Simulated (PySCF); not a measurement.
Structure with atom numbers: `[F:1][c:2]1[cH:3][cH:4][c:5]([Cl:6])[cH:7][cH:8]1`; H(Xn) means a hydrogen on atom n.

Geometry: GFN2-xTB; GIAO absolute shieldings from PySCF 2.14.0 with density-fitted response routines, gas phase, non-relativistic, averaged over equivalent atoms.

At HSE06/pcSseg-1 (163 basis functions, 33 s wall time on 1 thread of an Intel Xeon Platinum 8488C, shared host):
```tsv
atoms	σ (ppm)
F1	288.8
C2	14.6
C5	45.6
C4/C7	49.6
C3/C8	63.5
Cl6	718.2
H(C4)/H(C7)	24.14
H(C3)/H(C8)	24.42
```

Question: What do these become at PBE0/pcSseg-1?

Answer: 
```
      atoms  σ at PBE0/pcSseg-1  change
         F1               289.5    +0.7
         C2                15.7    +1.1
         C5                46.7    +1.1
      C4/C7                50.5    +0.9
      C3/C8                64.4    +0.9
        Cl6               721.1    +2.9
H(C4)/H(C7)               24.12   -0.02
H(C3)/H(C8)               24.40   -0.02
```

The largest change is at Cl6 (chlorine bonded to C). Cost: 163 basis functions, 17 s wall time on 1 thread of an Intel Xeon Platinum 8488C, shared host. The order of the carbon signals is the same at both levels.

Carbons that carry Cl, above all several Cl atoms, come out too deshielded, partly because spin–orbit coupling is missing.
